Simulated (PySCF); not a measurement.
C2H6Al2F4O2, neutral, multiplicity 1.

```xyz
16

Al     0.0000     0.0000     1.3799
Al     0.0000     0.0000    -1.3799
O     -0.3989    -1.1388     0.0000
C     -0.4220    -2.5723     0.0000
H      0.0985    -2.9447     0.8940
H     -1.4633    -2.9255     0.0000
H      0.0985    -2.9447    -0.8940
F      1.2874    -0.5975     2.2462
F     -1.2874     0.5975     2.2462
O      0.3989     1.1388     0.0000
C      0.4220     2.5723     0.0000
H     -0.0985     2.9447    -0.8940
H     -0.0985     2.9447     0.8940
H      1.4633     2.9255     0.0000
F      1.2874    -0.5975    -2.2462
F     -1.2874     0.5975    -2.2462
```
Charge 0, spin multiplicity 1.

Geometry: B3LYP-D3(BJ)/def2-SVP. The isomer is the one that the SMILES or the coordinates give; other isomers of the formula were not compared. Other conformers were not sampled.

All values below come from PBE0/pcSseg-1 (PySCF). Non-relativistic, no solvent.

Computed absolute GIAO shielding of each atom: isotropic value and principal components (ppm):
| atom | σ(iso) | σ11 | σ22 | σ33 | span |
|---|---|---|---|---|---|
| Al1 | 519.1 | 472.8 | 514.6 | 570.1 | 97.3 |
| Al2 | 519.1 | 472.8 | 514.6 | 570.1 | 97.3 |
| O3 | 325.8 | 303.9 | 326.7 | 346.7 | 42.8 |
| C4 | 128.6 | 95.8 | 104.1 | 186.0 | 90.3 |
| H5 | 27.4 | 22.4 | 25.6 | 34.3 | 11.9 |
| H6 | 27.5 | 22.9 | 24.5 | 34.9 | 12.0 |
| H7 | 27.4 | 22.4 | 25.6 | 34.3 | 11.9 |
| F8 | 390.6 | 344.7 | 369.1 | 457.9 | 113.2 |
| F9 | 390.6 | 344.7 | 369.1 | 457.9 | 113.2 |
| O10 | 325.8 | 303.9 | 326.7 | 346.7 | 42.8 |
| C11 | 128.6 | 95.8 | 104.1 | 186.0 | 90.3 |
| H12 | 27.4 | 22.4 | 25.6 | 34.3 | 11.9 |
| H13 | 27.4 | 22.4 | 25.6 | 34.3 | 11.9 |
| H14 | 27.5 | 22.9 | 24.5 | 34.9 | 12.0 |
| F15 | 390.6 | 344.7 | 369.1 | 457.9 | 113.2 |
| F16 | 390.6 | 344.7 | 369.1 | 457.9 | 113.2 |
